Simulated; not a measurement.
Tb(fmdH)3 (C3H9N6Tb). Charge 0, multiplicity 7. Geometry r2SCAN-D4/def2-SVP.

```xyz
19

Tb   -0.006    0.002    0.005
N     0.875    1.860   -1.175
C    -0.248    2.549   -1.026
N    -1.246    1.991   -0.354
H     1.593    2.340   -1.706
H    -0.353    3.568   -1.458
H    -2.073    2.572   -0.277
N     1.968   -0.961    0.896
C     1.718   -0.478    2.105
N     0.613    0.234    2.282
H     2.831   -1.489    0.827
H     2.416   -0.665    2.950
H     0.481    0.570    3.230
N    -0.496   -1.491   -1.769
C    -1.468   -2.071   -1.079
N    -1.729   -1.620    0.140
H    -0.342   -1.889   -2.690
H    -2.049   -2.915   -1.511
H    -2.484   -2.107    0.611
```

In the def2 sets Tb takes a core potential; there is no spin–orbit coupling. With an open 4f shell the SCF may have ended on a state above the lowest. No other spin state of charge 0 was run.

(1) Estimate the α-spin orbital energies around the gap (eV) with PBE-D4/def2-TZVP, BLYP-D4/def2-TZVP, r2SCAN-D4/def2-TZVP, PBE0-D4/def2-SVP, PBE0-D4/def2-TZVP.

Answers

(1) 
| orbital | PBE-D4/def2-TZVP | BLYP-D4/def2-TZVP | r2SCAN-D4/def2-TZVP | PBE0-D4/def2-SVP | PBE0-D4/def2-TZVP |
| --- | --- | --- | --- | --- | --- |
| HOMO−13 | -8.56 | -8.36 | -9.17 | -12.02 | -12.13 |
| HOMO−12 | -8.56 | -8.34 | -9.11 | -11.14 | -11.34 |
| HOMO−11 | -8.53 | -8.34 | -9.11 | -10.17 | -10.30 |
| HOMO−10 | -8.53 | -8.31 | -8.91 | -10.17 | -10.30 |
| HOMO−9 | -7.79 | -7.65 | -8.21 | -9.88 | -10.01 |
| HOMO−8 | -7.79 | -7.65 | -8.21 | -9.31 | -9.53 |
| HOMO−7 | -7.32 | -7.31 | -7.74 | -9.31 | -9.52 |
| HOMO−6 | -7.06 | -6.94 | -7.46 | -8.51 | -8.74 |
| HOMO−5 | -6.97 | -6.88 | -7.21 | -8.25 | -8.41 |
| HOMO−4 | -6.03 | -5.93 | -6.34 | -7.31 | -7.48 |
| HOMO−3 | -6.03 | -5.93 | -6.33 | -7.31 | -7.48 |
| HOMO−2 | -5.06 | -4.91 | -5.27 | -5.99 | -6.23 |
| HOMO−1 | -5.05 | -4.91 | -5.26 | -5.99 | -6.22 |
| HOMO | -5.03 | -4.89 | -5.24 | -5.96 | -6.19 |
| LUMO | -0.67 | -0.55 | -0.50 | 0.54 | 0.27 |
| LUMO+1 | -0.66 | -0.55 | -0.50 | 0.54 | 0.30 |
| LUMO+2 | -0.40 | -0.41 | 0.14 | 0.62 | 0.30 |
| LUMO+3 | -0.01 | 0.07 | 0.28 | 1.18 | 0.85 |
| LUMO+4 | 0.01 | 0.10 | 0.34 | 1.21 | 0.93 |
| LUMO+5 | 0.27 | 0.25 | 0.97 | 1.41 | 0.96 |
| β HOMO | -4.06 | -4.11 | -3.67 | -5.97 | -6.20 |
| β LUMO | -3.12 | -3.03 | -1.78 | 0.59 | 0.26 |

Wall time of the runs with 19 atoms in the input: PBE0-D4/def2-SVP single point, 59 s; PBE-D4/def2-TZVP single point, 73 s; BLYP-D4/def2-TZVP single point, 1.9 min; PBE0-D4/def2-TZVP single point, 2.3 min; r2SCAN-D4/def2-TZVP single point, 5.8 min. They ran on 4 threads of Arm Neoverse V2. Launch command: `dft run in.yaml --threads 4 --pin off --events-out ev --progress --plain --max-ram 6963MiB`. This isn't a like-for-like benchmark. The hosts were shared with other jobs. The program was a development build.
